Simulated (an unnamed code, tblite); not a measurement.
Forces on Cu(CNMe)(OH) (C2H4CuNO) at its PBE0-D4/def2-SVP geometry. The state is a singlet with charge 0.

The xTB rows come from tblite. Another isomer (singlet) lies 0.50 eV lower at PBE0-D4/def2-TZVP; other spin states weren't run for this one.

GFN1-xTB (tblite), largest force 0.92 eV/Å:

```xyz
9
positions Å, forces eV/Å
C    -0.198    0.120   -0.290    0.212   -0.340    0.825
C     0.566   -0.816    1.981    0.170   -0.209    0.505
Cu   -0.712    0.780   -1.889   -0.372    0.265   -0.639
N     0.151   -0.305    0.741   -0.061    0.072   -0.174
O    -1.278    1.423   -3.446    0.638   -0.028    0.053
H    -0.307   -1.138    2.567    0.153    0.085   -0.168
H     1.109   -0.043    2.546   -0.123   -0.128   -0.162
H     1.231   -1.679    1.830   -0.147    0.189   -0.023
H    -0.561    1.659   -4.041   -0.471    0.093   -0.216
```

GFN2-xTB (tblite), largest force 0.63 eV/Å:

```
C -0.094 0.109 -0.264
C -0.062 0.074 -0.181
Cu 0.002 -0.032 0.077
N 0.116 -0.148 0.359
O 0.368 -0.196 0.470
H 0.170 0.113 -0.229
H -0.155 -0.135 -0.220
H -0.183 0.232 -0.060
H -0.161 -0.018 0.048
```

PBE-D4/def2-TZVP (unnamed code), largest force 1.14 eV/Å:

```
C -0.382 0.409 -0.990
C 0.078 -0.086 0.210
Cu 0.213 -0.177 0.426
N 0.162 -0.197 0.473
O -0.391 -0.062 0.161
H 0.016 0.006 -0.011
H -0.007 -0.012 -0.002
H -0.009 0.009 0.006
H 0.321 0.109 -0.274
```

Wall-clock times with 9 atoms in the input: PBE-D4/def2-TZVP single point in the unnamed code, 1.9 s on 2 threads, on Intel Xeon 6975P-C. The times give a sense of scale. The hosts were shared, and the unnamed code was a development build.
